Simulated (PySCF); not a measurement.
# Radial density of Fr⁴⁹⁺ (francium, charge +49)

revPBE, [Kr] 4d2, high-spin 3F determinant. All numbers are calculated (PySCF 2.14, scalar relativity by spin-free X2C-1e, in an even-tempered Gaussian basis (18 s from 6.4 bohr⁻², ratio 2.5; 14 p from 8.3 bohr⁻², ratio 2.5; 8 d from 8.3 bohr⁻², ratio 2.5; 4 f from 34 bohr⁻², ratio 2.7; 3 g from 51 bohr⁻², ratio 2.7)).

| r (bohr) | 4πr²ρ (e/bohr) | 4πr²(ρα − ρβ) |
| --- | --- | --- |
| 0.0135 | 117.4 | 0.0038 |
| 0.0226 | 114.0 | 0.0569 |
| 0.0381 | 161.3 | 0.4860 |
| 0.0640 | 139.2 | 2.2385 |
| 0.108 | 141.9 | 3.0087 |
| 0.181 | 96.20 | 0.1163 |
| 0.305 | 48.84 | 8.0083 |
| 0.512 | 9.048 | 1.7943 |
| 0.862 | 0.02727 | 0.0084 |

Densities and radii are taken from the X2C orbitals without a picture-change correction, which distorts them close to the nucleus.

Spin-orbit coupling is strong in this species (close to jj coupling), so the high-spin LS determinant is a model state, not a physical level.
